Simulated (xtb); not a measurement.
xtb input:

```bash
xtb mol.xyz --gfn 1 --opt tight --chrg 0 --uhf 0
```
mol.xyz:
```
3

Te    -0.00070909     0.04327509     0.00226130
H     -1.16040669    -1.14501690    -0.04830027
H      1.19727946    -1.10528797    -0.06928709
```

Question: Predict the final energy.

Answer: -4.84326 Eh (GFN1-xTB).
